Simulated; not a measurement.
Reactions of H6NSbSi, SMILES `[NH2][SbH][SiH3]`.

Computed with an electronic-structure code on PBE0-D4/def2-TZVP structures; ΔE is electronic, products minus reactants. CBS: MP2 limit from def2 TZ/QZ plus the TZ coupled-cluster correction, frozen cores. This one scheme is used for every species. Functionals use def2-TZVPP. Elements past krypton have def2 core potentials. For Br, Sb outer-core shells are correlated without core-valence functions, which leaves a few kJ/mol of doubt a bond. Scalar relativity is left out up to krypton. Each species was taken in one conformer, which may not be the lowest.

```
                                                                                 reaction  MP2/CBS(def2) (kcal/mol)  B2PLYP (kcal/mol)  ωB97M-V (kcal/mol)  CCSD(T)/CBS(def2) (kcal/mol)
             `[NH2][SbH][SiH3]` + `O[Si](O)(F)Cl` → `O[Si](F)(Cl)O[SiH3]` + `[NH2][SbH2]`                     -17.0              -18.5               -18.1                         -17.2
           `[NH2][SbH][SiH3]` + `C=C[Si](O)(O)O` → `C=C[Si](O)(O)O[SiH3]` + `[NH2][SbH2]`                     -17.0              -18.4               -18.2                         -17.1
`[NH2][SbH][SiH3]` + `[NH2][Al]([NH2])[OH]` → `[NH2][Al]([NH2])[O][SiH3]` + `[NH2][SbH2]`                     -19.2              -21.5               -20.8                         -19.5
                                      `[NH2][SbH][SiH3]` + BH₃ → `[BH2][SbH][SiH3]` + NH₃                     -14.1              -12.0               -12.6                         -13.5
                         `[NH2][SbH][SiH3]` + `O[Si]Br` → `[SiH3]O[Si]Br` + `[NH2][SbH2]`                     -16.0              -17.1               -16.7                         -16.0
                     `[NH2][SbH][SiH3]` + `S[SiH2]Cl` → `[SiH3]S[SiH2]Cl` + `[NH2][SbH2]`                      -8.6               -7.5                -8.7                          -7.7
                    `[NH2][SbH][SiH3]` + `B1O[SiH2]1` → `[SiH3][SiH]1BO1` + `[NH2][SbH2]`                       8.0                5.6                 5.8                           6.3
```

Largest T1 diagnostic: 0.017, for `B1O[SiH2]1`.

Wall-clock times of runs on species here (4 to 15 atoms): PBE0-D4/def2-TZVPP single point (17 runs), 0.45 to 9.6 s each on 2 to 4 threads, plus one NVIDIA H100 GPU for 2 of the runs; wB97M-V/def2-TZVPP single point (17 runs), 1.5 to 30 s each on 2 to 4 threads, plus one NVIDIA H100 GPU for 2 of the runs; PBE0-D4/def2-TZVP relaxation (17 runs), 2 s to 3 min each on 2 to 4 threads, plus one NVIDIA H100 GPU for 3 of the runs; PBE0-D4/def2-TZVP vibrational analysis (13 runs), 3.5 s to 4.4 min each on 2 to 4 threads. They ran on various AMD EPYC, Arm Neoverse and Intel Xeon processors (where recorded). Some hosts and some GPUs were shared with other jobs. The program was a development build.
